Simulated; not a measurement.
Reactions of `C=[C](S)[GeH3]`.

Computed with an electronic-structure code on PBE0-D4/def2-TZVP structures; ΔE is electronic, products minus reactants. CCSD(T)/CBS adds triple-zeta CCSD(T) − MP2 to the extrapolated MP2 energy (def2 sets, frozen cores). This one scheme is used for every species. Elements past krypton have def2 core potentials. For Ge, I, Se outer-core shells are correlated without core-valence functions, which leaves a few kJ/mol of doubt a bond. Scalar relativity is left out up to krypton. Each species was taken in one conformer, which may not be the lowest.

(1) Order these by ΔE at CCSD(T)/CBS, lowest first. (Estimate.)
A. `C=[C](S)[GeH3]` + `OC(O)F` → `OC(F)[O][GeH3]` + `C=CS`
B. `C=[C](S)[GeH3]` + `N=C=O` → `O=C=[N][GeH3]` + `C=CS`
C. `C=[C](S)[GeH3]` + CH₃OH → `C=C(S)OC` + GeH₄
D. `C=[C](S)[GeH3]` + `NC1=C[SiH2]1` → `[GeH3][NH]C1=C[SiH2]1` + `C=CS`
E. `C=[C](S)[GeH3]` + H₂Se → `C=[C]([GeH3])[SeH]` + H₂S
F. `C=[C](S)[GeH3]` + HI → `[GeH3][I]` + `C=CS`

Largest T1 diagnostic: 0.018, for `N=C=O`.

Answers

(1) F (-88.2 kJ/mol), B (-46.5 kJ/mol), A (-37.7 kJ/mol), D (-17.1 kJ/mol), E (-3.4 kJ/mol), C (+37.4 kJ/mol).

Wall-clock times of runs on species here (2 to 12 atoms): PBE0-D4/def2-TZVP relaxation (16 runs), 0.6 to 46 s each; PBE0-D4/def2-TZVP vibrational analysis (12 runs), 2.9 s to 4 min each. They ran on 2 to 4 threads of various AMD EPYC, Arm Neoverse and Intel Xeon processors (where recorded). Some hosts were shared, and the program was a development build.
